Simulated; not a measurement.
Results of a calculation; reference values are marked as such.
All-electron atom: the neptunium ion Np2+ in [Rn] 5f5. Code: a radial shooting solver on a logarithmic mesh with Libxc functionals. Model: Dirac Kohn-Sham, PBEsol, spin-unpolarised, spherical densities, finite nucleus; open shells are shared between the two j in proportion to 2j + 1; Fermi nuclear charge, rms radius 5.7436 fm.

Normalised radial functions P(r) = r R(r) (large component), r in bohr:

```
   r/bohr * 5f7/2 (the largest magnitude, 0.865, reaches the edge; | marks zero)
 0.002745                             *
 0.003195                             *
  0.00369                             *
 0.004262                             *
 0.004961                             *
  0.00573                             *
  0.00667                             *
 0.007703                             *
 0.008968                             *
  0.01036                             *
  0.01206                             *
  0.01392                             *
  0.01621                             *
  0.01872                             *
  0.02179                             *
  0.02517                             *
  0.02907                             *
  0.03384                             *
  0.03908                             *
   0.0455                             |*
  0.05255                             |*
  0.06117                             |*
  0.07065                             | *
  0.08224                             |  *
  0.09498                             |   *
   0.1106                             |     *
   0.1277                             |       *
   0.1475                             |        *
   0.1717                             |          *
   0.1983                             |            *
   0.2308                             |            *
   0.2666                             |            *
   0.3103                             |         *
   0.3584                             |      *
   0.4172                             |*
   0.4819                        *    |
    0.561                  *          |
   0.6479            *                |
   0.7542      *                      |
    0.871   *                         |
    1.006  *                          |
    1.171  *                          |
    1.352    *                        |
    1.574       *                     |
    1.818          *                  |
    2.117              *              |
    2.445                 *           |
    2.846                    *        |
    3.287                       *     |
    3.826                         *   |
    4.419                          *  |
    5.144                           * |
    5.941                            *|
```

5f7/2: eigenvalue -13.823 eV, 1 radial node at r = 0.432 bohr, <r> = 1.48 bohr, 90 % of the charge inside 2.45 bohr.

The run behind this took 0.21 s of wall time on one thread (processor not recorded).
